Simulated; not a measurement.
At16+, 69 electrons, occupied as [Xe] 4f14 5d1. Method: scalar-relativistic Kohn-Sham, r2SCAN, spin-polarised, spherical densities, finite nucleus; open shells are filled with parallel spins first (spin-orbit coupling, left out, can overturn this in heavy ions); meta-GGA in the generalised Kohn-Sham scheme; Fermi nuclear charge, rms radius 5.5391 fm; computed with a radial shooting solver on a logarithmic mesh with Libxc functionals.

Normalised radial functions P(r) = r R(r), r in bohr:

r            5p up    5d up
0.0005925   0.0017   0.0000
0.0006843   0.0021   0.0000
0.000784    0.0026   0.0000
0.0009054   0.0033   0.0000
0.001037    0.0041   0.0000
0.001198    0.0052   0.0000
0.001384    0.0066   0.0000
0.001585    0.0082   0.0001
0.001831    0.0104   0.0001
0.002097    0.0129   0.0001
0.002422    0.0163   0.0002
0.002775    0.0202   0.0003
0.003205    0.0255   0.0004
0.003701    0.0320   0.0006
0.00424     0.0396   0.0009
0.004897    0.0494   0.0013
0.00561     0.0608   0.0018
0.006479    0.0755   0.0026
0.007483    0.0932   0.0039
0.008573    0.1130   0.0055
0.009901    0.1377   0.0080
0.01134     0.1645   0.0113
0.0131      0.1965   0.0162
0.01513     0.2318   0.0231
0.01733     0.2669   0.0320
0.02002     0.3042   0.0450
0.02293     0.3368   0.0614
0.02649     0.3645   0.0843
0.03035     0.3793   0.1122
0.03505     0.3769   0.1495
0.04047     0.3489   0.1953
0.04637     0.2932   0.2461
0.05355     0.1995   0.3061
0.06135     0.0785   0.3650
0.07085    -0.0769   0.4232
0.08183    -0.2445   0.4674
0.09375    -0.3906   0.4846
0.1083     -0.5004   0.4634
0.124      -0.5305   0.3944
0.1433     -0.4578   0.2622
0.1641     -0.2826   0.0838
0.1895     -0.0035  -0.1452
0.2189      0.3190  -0.3830
0.2508      0.5903  -0.5734
0.2896      0.7564  -0.6893
0.3318      0.7363  -0.6789
0.3832      0.5040  -0.5202
0.4426      0.0905  -0.2208
0.5071     -0.3845   0.1505
0.5856     -0.8632   0.5702
0.6709     -1.1912   0.9182
0.7748     -1.3356   1.1623
0.8948     -1.2617   1.2344
1.025      -1.0390   1.1429
1.184      -0.7296   0.9197
1.356      -0.4508   0.6569
1.567      -0.2283   0.3965
1.795      -0.1005   0.2108
2.073      -0.0341   0.0897
2.394      -0.0091   0.0308
2.743      -0.0020   0.0090
3.167      -0.0003   0.0018
3.629      0.0000   0.0003
4.191      0.0000   0.0000

5p up: eigenvalue -413.46 eV, 3 radial nodes at r = 0.0661, 0.190, 0.455 bohr, <r> = 0.829 bohr, 90 % of the charge inside 1.17 bohr. 5d up: eigenvalue -321.08 eV, 2 radial nodes at r = 0.173, 0.481 bohr, <r> = 0.932 bohr, 90 % of the charge inside 1.33 bohr.

Run time: the calculation behind this took 0.24 s (wall time) on one thread (processor not recorded).
